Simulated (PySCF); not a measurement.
Members of one series of related molecules.

All values: PBE0/def2-SVPD (PySCF) at GFN2-xTB geometries, gas phase, one conformer each. Core orbitals are frozen in the response; Δα² is half the sum of the squared differences of the principal polarisabilities.

(1) Rank by dipole moment, highest first.
A. `[CH2:1]=[C:2]1[SiH2:3][C@@H:4]([Cl:5])[C@H:6]1[F:7]` with C1–C2–Si3–C4 157°, C2–Si3–C4–Cl5 -100°, Si3–C4–C6–F7 -139°, C1–C2–C6–C4 -156°
B. `[CH2:1]=[CH:2][SiH2:3][Si@H:4]([Cl:5])[CH2:6][F:7]` with C1–C2–Si3–Si4 -108°, C2–Si3–Si4–Cl5 -143°, Si3–Si4–C6–F7 -49°
C. `[CH2:1]=[CH:2][SiH2:3][C@@H:4]([Cl:5])[CH2:6][Cl:7]` with C1–C2–Si3–C4 -107°, C2–Si3–C4–Cl5 -72°, Si3–C4–C6–Cl7 57°
D. `[F:1][CH2:2][C@:3]1([Cl:4])[CH:5]=[CH:6][SiH2:7]1` with F1–C2–C3–Cl4 -81°

(2) Rank by HOMO–LUMO gap, lowest first.
A. `[SiH2](C=C)[Si@@H](CF)Cl`
B. `C=C[SiH2][C@H](CF)Cl`
C. `C=C1[SiH2][C@@H](Cl)[C@H]1F`

Answers

(1) A (3.09 D), D (2.91 D), B (0.87 D), C (0.67 D).

(2) C (6.66 eV), A (6.88 eV), B (7.28 eV).

All values together:

| SMILES | change | formula | μ (D) | HOMO (eV) | LUMO (eV) | α (Å³) | Δα (Å³) | electrons | α per electron (Å³) |
| --- | --- | --- | --- | --- | --- | --- | --- | --- | --- |
| C=C[SiH2][C@@H](Cl)CF | parent | C4H8ClFSi | 0.70 | -8.00 | -0.71 | 13.24 | 2.99 | 72 | 0.184 |
| C=C[SiH2][C@@H](Cl)CCl | F replaced by Cl | C4H8Cl2Si | 0.67 | -7.99 | -0.71 | 15.08 | 3.92 | 80 | 0.188 |
| C=C[SiH2][Si@H](Cl)CF | C replaced by Si | C3H8ClFSi2 | 0.87 | -7.77 | -0.89 | 15.92 | 6.20 | 80 | 0.199 |
| FC[C@]1(Cl)C=C[SiH2]1 | ring closed by a new C-C bond | C4H6ClFSi | 2.91 | -7.87 | -0.91 | 12.64 | 2.70 | 70 | 0.181 |
| C=C1[SiH2][C@@H](Cl)[C@H]1F | ring closed by a new C-C bond | C4H6ClFSi | 3.09 | -7.85 | -1.19 | 12.86 | 3.05 | 70 | 0.184 |

Conformers: `[CH2:1]=[CH:2][SiH2:3][C@@H:4]([Cl:5])[CH2:6][F:7]` with C1–C2–Si3–C4 -107°, C2–Si3–C4–Cl5 -63°, Si3–C4–C6–F7 60°; `[CH2:1]=[CH:2][SiH2:3][C@@H:4]([Cl:5])[CH2:6][Cl:7]` with C1–C2–Si3–C4 -107°, C2–Si3–C4–Cl5 -72°, Si3–C4–C6–Cl7 57°; `[CH2:1]=[CH:2][SiH2:3][Si@H:4]([Cl:5])[CH2:6][F:7]` with C1–C2–Si3–Si4 -108°, C2–Si3–Si4–Cl5 -143°, Si3–Si4–C6–F7 -49°; `[F:1][CH2:2][C@:3]1([Cl:4])[CH:5]=[CH:6][SiH2:7]1` with F1–C2–C3–Cl4 -81°; `[CH2:1]=[C:2]1[SiH2:3][C@@H:4]([Cl:5])[C@H:6]1[F:7]` with C1–C2–Si3–C4 157°, C2–Si3–C4–Cl5 -100°, Si3–C4–C6–F7 -139°, C1–C2–C6–C4 -156°.

**Question.** Give the shifts from the parent, `C=C[SiH2][C@@H](Cl)CF`.

**Answer.** 
```csv
SMILES,change in μ (D),change in HOMO (eV),change in LUMO (eV),change in mean α (Å³)
C=C[SiH2][C@@H](Cl)CCl,-0.03,+0.01,0.00,+1.84
C=C[SiH2][Si@H](Cl)CF,+0.17,+0.23,-0.18,+2.68
FC[C@]1(Cl)C=C[SiH2]1,+2.21,+0.13,-0.20,-0.60
C=C1[SiH2][C@@H](Cl)[C@H]1F,+2.39,+0.15,-0.48,-0.38
```

Run times: 5 timed runs behind this (TDDFT PBE0/def2-SVPD; inputs of 13 to 15 atoms) took 63 to 90 s of wall time each (median 78 s), on one thread of Arm Neoverse N1. The hosts were shared with other jobs, which can slow a run.
